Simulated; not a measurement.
Relaxation of CH$_{5}$ClF$_{2}$Si (10 atoms, charge 0, multiplicity 1), to a largest force component of 0.03 eV/Å in at most 50 steps.

These are results of an electronic-structure code, RKS PBE0-D4/def2-SVP, not measurements.

```xyz
10
Properties=species:S:1:pos:R:3
Si -0.914 -0.144 -0.564
C 0.751 -0.752 0.015
F -1.325 -0.949 -1.904
F -0.759 1.407 -1.009
H -2.035 -0.266 0.398
H 0.715 1.504 0.776
Cl 0.263 1.885 1.945
H 0.854 -1.815 -0.256
H 1.558 -0.208 -0.501
H 0.892 -0.664 1.100
```

Q: Where does it end, and by what steps?

A: The run converged. After 12 steps the energy has fallen by 0.254 eV; H6 moved furthest, 0.95 Å.

| step | energy less start (eV) | largest force component (eV/Å) | accepted |
| --- | --- | --- | --- |
| 0 | 0.0000 | 0.658 | yes |
| 1 | -0.0805 | 0.457 | yes |
| 2 | -0.1333 | 0.368 | yes |
| 3 | -0.1565 | 0.991 | yes |
| 4 | -0.2084 | 0.207 | yes |
| 5 | -0.2365 | 0.138 | yes |
| 6 | -0.2489 | 0.160 | yes |
| 7 | -0.2516 | 0.096 | yes |
| 8 | -0.2530 | 0.094 | yes |
| 9 | -0.2533 | 0.115 | yes |
| 10 | -0.2540 | 0.042 | yes |
| 11 | -0.2541 | 0.037 | yes |
| 12 | -0.2541 | 0.008 | yes |

```xyz
10
Properties=species:S:1:pos:R:3
Si -0.822 -0.212 -0.593
C 0.771 -0.977 -0.079
F -1.236 -0.703 -2.075
F -0.610 1.405 -0.719
H -1.982 -0.433 0.301
H 0.099 2.217 0.921
Cl 0.464 2.099 2.156
H 0.665 -2.066 0.046
H 1.549 -0.788 -0.835
H 1.102 -0.543 0.877
```

Whether the end is a true minimum wasn't checked by a vibrational analysis.

Time of the run: 44 s on 2 threads of Intel(R) Xeon(R) Platinum 8259CL CPU @ 2.50GHz (Skylake/Cascade Lake), with other jobs on the host, peak memory 0.25 GiB.
